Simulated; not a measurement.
Th XX, configuration [Xe] 4f14 5d3.

Method: Dirac Kohn-Sham, LB94 model potential, spin-unpolarised, spherical densities, finite nucleus; open shells fill j = l - 1/2 first; Fermi nuclear charge, rms radius 5.7848 fm; computed with a radial shooting solver on a logarithmic mesh with Libxc functionals.

Energy parts (hartree):
kinetic: 32026.0088
electron-nucleus: -66821.1934
Hartree: 8841.3536
(The LB94 potential has no energy functional, so no total or exchange-correlation energy is given.)

Orbitals (lengths in bohr, moments of r in powers of bohr):
| orbital | occ. | eigenvalue (hartree) | <r^2> | small-component weight |
|---|---|---|---|---|
| 1s1/2 | 2 | -4057.620 | 0.0002780 | 1.21e-01 |
| 2s1/2 | 2 | -764.7502 | 0.004106 | 2.84e-02 |
| 2p1/2 | 2 | -738.7077 | 0.002835 | 2.86e-02 |
| 2p3/2 | 4 | -611.6196 | 0.004001 | 2.44e-02 |
| 3s1/2 | 2 | -202.9846 | 0.02653 | 9.73e-03 |
| 3p1/2 | 2 | -190.8757 | 0.02384 | 9.71e-03 |
| 3p3/2 | 4 | -161.7662 | 0.02996 | 8.47e-03 |
| 3d3/2 | 4 | -142.0270 | 0.02253 | 8.37e-03 |
| 3d5/2 | 6 | -136.0384 | 0.02417 | 8.06e-03 |
| 4s1/2 | 2 | -61.85876 | 0.1238 | 3.49e-03 |
| 4p1/2 | 2 | -56.40194 | 0.1235 | 3.41e-03 |
| 4p3/2 | 4 | -48.89781 | 0.1512 | 2.92e-03 |
| 4d3/2 | 4 | -40.02641 | 0.1509 | 2.73e-03 |
| 4d5/2 | 6 | -38.62703 | 0.1597 | 2.62e-03 |
| 4f5/2 | 6 | -26.99791 | 0.1531 | 2.30e-03 |
| 4f7/2 | 8 | -26.63363 | 0.1574 | 2.25e-03 |
| 5s1/2 | 2 | -24.25000 | 0.5043 | 1.21e-03 |
| 5p1/2 | 2 | -22.07350 | 0.5390 | 1.13e-03 |
| 5p3/2 | 4 | -20.08971 | 0.6420 | 9.85e-04 |
| 5d3/2 | 3 | -16.72702 | 0.7454 | 8.50e-04 |
| 5d5/2 | 0 | -16.38773 | 0.7785 | 8.21e-04 |
| 6s1/2 | 0 | -13.01468 | 1.584 | 5.40e-04 |
| 6p1/2 | 0 | -12.06925 | 1.716 | 5.12e-04 |
| 6p3/2 | 0 | -11.29742 | 1.951 | 4.72e-04 |

The highest occupied level is 5d3/2 at -455.17 eV. The density falls to 0.001 e/bohr^3 at r = 1.80 bohr.

Run time: the run behind this took 0.16 s on one thread (processor not recorded).
